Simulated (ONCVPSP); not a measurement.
**Cutoff test, Sn (Z = 50), ONCV**

tin (Sn), optimised norm-conserving Vanderbilt (ONCV), made with ONCVPSP 4.0.1 (PBE, scalar-relativistic). Core [Kr], reference 4d10 5s2 5p1.5 (charge +0.5). Waves: 5s: rc 2.15 bohr, ncon 4, nbas 8, qcut 2.3 1/bohr, 2 projectors, debl 1 Ha; 5p: rc 2.70 bohr, ncon 4, nbas 9, qcut 2.6 1/bohr, 1 projector; 4d: rc 1.45 bohr, ncon 3, nbas 8, qcut 10.8 1/bohr, local. Local part: the d channel. Core correction: none.

For each optimised wave give the share of its norm inside rc, the residual kinetic energy above qcut (Ha) and the cutoffs (Ha) for errors of 10, 1, 0.1 and 0.01 mHa per electron.

```json
{"wave": "5s", "norm inside rc": "0.451", "residual KE": "2.5e-02", "10 mHa": "4.3", "1 mHa": "31.1", "0.1 mHa": "38.1", "0.01 mHa": "50.7"}
{"wave": "s projector 2", "norm inside rc": "0.195", "residual KE": "6.2e-02", "10 mHa": "4.3", "1 mHa": "18.3", "0.1 mHa": "42.9", "0.01 mHa": "54.1"}
{"wave": "5p", "norm inside rc": "0.436", "residual KE": "8.4e-04", "10 mHa": "1.3", "1 mHa": "2.9", "0.1 mHa": "24.5", "0.01 mHa": "37.4"}
{"wave": "4d", "norm inside rc": "0.808", "residual KE": "1.5e-07", "10 mHa": "32.2", "1 mHa": "39.6", "0.1 mHa": "46.0", "0.01 mHa": "50.8"}
```

The occupied waves need 40 Ha and 46 Ha for 1 and 0.1 mHa. Note: ghosts flagged at negative energy: s at -106.5 eV, p at -54.6 eV; no localised positive-energy state flagged. A true bound ghost makes a file unfit for plane-wave use. 1 of 4 tests not solved or not reliable.

Timing: the ONCVPSP run behind this took 2.8 s on one thread (processor not recorded).
